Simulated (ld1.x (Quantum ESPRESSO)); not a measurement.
Scattering properties, PAW potential for rhodium

| Item | Value |
| --- | --- |
| Element | Rh (Z = 45) |
| Generator | ld1.x (Quantum ESPRESSO) 7.5 |
| Type | PAW |
| Functional | PBEsol |
| Relativity | scalar-relativistic |
| Frozen core | [Ar] 3d10 |
| Valence charge | 17 |
| Reference configuration | 4s2 4p6 4d8 5s1 5p0 |
| Partial waves | 4s (bound): rcut 1.25, rcutus 1.40 bohr; 5s (bound): rcut 1.25, rcutus 1.40 bohr; 4p (bound): rcut 1.80, rcutus 2.15 bohr; 5p (bound, empty): rcut 1.80, rcutus 2.15 bohr; 4d (bound): rcut 1.05, rcutus 1.25 bohr; 4d channel at 3.5 Ry: rcut 1.05, rcutus 1.25 bohr |
| Local potential | all-electron potential smoothed inside 1.55 bohr (lloc = -1) |
| Core correction | Bessel-smoothed model core, default radius (core density twice the valence density) |
| Augmentation charge | BESSEL, radius 1.05 bohr |

The phase is arctan(r·u′/u) with u = r·R(r), unwrapped; energies in Ry, scanned from -8 to 5 Ry. A pole is an energy at which the radial function vanishes at the test radius. The pseudo phase is shifted by a multiple of π to meet the all-electron one at the reference energy, and phase errors are pseudo minus all-electron; the curves can meet again beyond the range given. Levels narrower than the energy grid can be missing from the lists of poles.

| channel | radius (bohr) | reference energy (Ry) | poles, all-electron | poles, pseudo | unbroken range about the reference energy with phases within 0.05 rad | phase error 1 Ry above the reference energy (rad) |
| --- | --- | --- | --- | --- | --- | --- |
| s | 2.34 | -0.32 | -6.01, 3.48 | -6.01, 2.79 | below 2.7 | -0.013 |
| p | 2.34 | -0.06 | -3.59, 4.97 | -3.58, -2.10, 3.57 | -1.5 to 0.6 | -0.174 |
| d | 2.34 | -0.44 | 0.09 | 0.09 | the whole range | +0.000 |

The ghost test of this file was not conclusive. Its overlap operator is not positive definite in a basis up to 400 Ry (lowest eigenvalue s -0.21, p -0.91), so the file is unfit for use: the generalised eigenproblem breaks down once the basis is large enough, and its test numbers describe a broken file.

Phases in the d channel:

| E (Ry) | all-electron | pseudo |
| --- | --- | --- |
| -8.00 | 1.420 | 1.420 |
| -7.52 | 1.415 | 1.415 |
| -7.04 | 1.409 | 1.409 |
| -6.56 | 1.403 | 1.403 |
| -6.08 | 1.397 | 1.397 |
| -5.60 | 1.389 | 1.389 |
| -5.12 | 1.381 | 1.381 |
| -4.64 | 1.370 | 1.370 |
| -4.16 | 1.358 | 1.358 |
| -3.68 | 1.343 | 1.343 |
| -3.20 | 1.325 | 1.325 |
| -2.72 | 1.299 | 1.299 |
| -2.24 | 1.263 | 1.263 |
| -1.76 | 1.202 | 1.202 |
| -1.28 | 1.069 | 1.069 |
| -0.80 | 0.496 | 0.496 |
| -0.32 | -1.250 | -1.250 |
| 0.16 | -1.596 | -1.596 |
| 0.64 | -1.718 | -1.718 |
| 1.12 | -1.804 | -1.804 |
| 1.60 | -1.894 | -1.894 |
| 2.08 | -2.018 | -2.017 |
| 2.56 | -2.235 | -2.235 |
| 3.04 | -2.704 | -2.703 |
| 3.52 | -3.525 | -3.524 |
| 4.00 | -4.089 | -4.089 |
| 4.48 | -4.341 | -4.341 |
| 4.96 | -4.471 | -4.471 |

The calculation behind this needed 2 s of wall time on one thread (processor not recorded).
